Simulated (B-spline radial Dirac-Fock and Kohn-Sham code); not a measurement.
Calculated with a radial finite-basis atomic code, using Dirac-Fock (average of configuration) total-energy differences with a finite nucleus, the Breit interaction including its frequency dependence, and self-energy and vacuum-polarisation corrections. Correlation and solid-state effects are left out.

**Question.** Identify the element and charge state from the binding energies below (tabulated ground configuration; the least bound level is included).

```csv
level,binding energy (eV)
K,99002.8
L1,18655.7
M3,4120.3
N1,1664.7
N3,1360.3
N6,793.0
"O2,3",631.6
```

**Answer.** Rn²³⁺: Z = 86 with 63 electrons, [Kr] 4d10 4f14 5s2 5p1. The hydrogen-like estimate √(E/Ry) = 85.3 for the K level lies 0.7 below Z (screening lowers it, relativity raises it); the outermost level, at 631.6 eV, fixes the charge.

**Question.** An atom or ion in its tabulated ground configuration has these computed binding energies (the last is its least bound level). Which is it?

```
level  binding energy (eV)
   M3               8071.5
   M4               7419.2
   M5               7141.5
   N2               4120.0
   N4               3352.6
   N5               3266.9
 N6,7               2901.2
```

**Answer.** Md⁵²⁺: Z = 101 with 49 electrons, [Kr] 4d10 4f3.

**Question.** An atom or ion in its tabulated ground configuration has these computed binding energies (the last is its least bound level). Which is it?

```
level  binding energy (eV)
    K               5666.7
   L1                824.7
   L3                709.7
   M1                229.9
 M2,3                200.4
```

**Answer.** V⁸⁺: Z = 23 with 15 electrons, [Ne] 3s2 3p3. The hydrogen-like estimate √(E/Ry) = 20.4 for the K level lies 2.6 below Z; the outermost level, at 200.4 eV, fixes the charge.

**Question.** An atom or ion in its tabulated ground configuration has these computed binding energies (the last is its least bound level). Which is it?

```tsv
level	binding energy (eV)
K	157251.3
L1	37029.2
L2	36130.1
L3	29621.2
M1	14535.9
M2	14171.0
M3	12421.2
```

**Answer.** No⁸⁴⁺: Z = 102 with 18 electrons, [Ne] 3s2 3p6. The hydrogen-like estimate √(E/Ry) = 107.5 for the K level lies 5.5 above Z (screening lowers it, relativity raises it); the outermost level, at 12421.2 eV, fixes the charge.

**Question.** Identify the element and charge state from the binding energies below (tabulated ground configuration; the least bound level is included).

```
level  binding energy (eV)
    K              36382.6
   L3               5411.1
   M2               1452.3
   M5               1108.8
   N1                579.8
   N2                519.0
 N4,5                410.4
```

**Answer.** Cs¹⁶⁺: Z = 55 with 39 electrons, [Kr] 4d3. The hydrogen-like estimate √(E/Ry) = 51.7 for the K level lies 3.3 below Z (screening lowers it, relativity raises it); the outermost level, at 410.4 eV, fixes the charge.
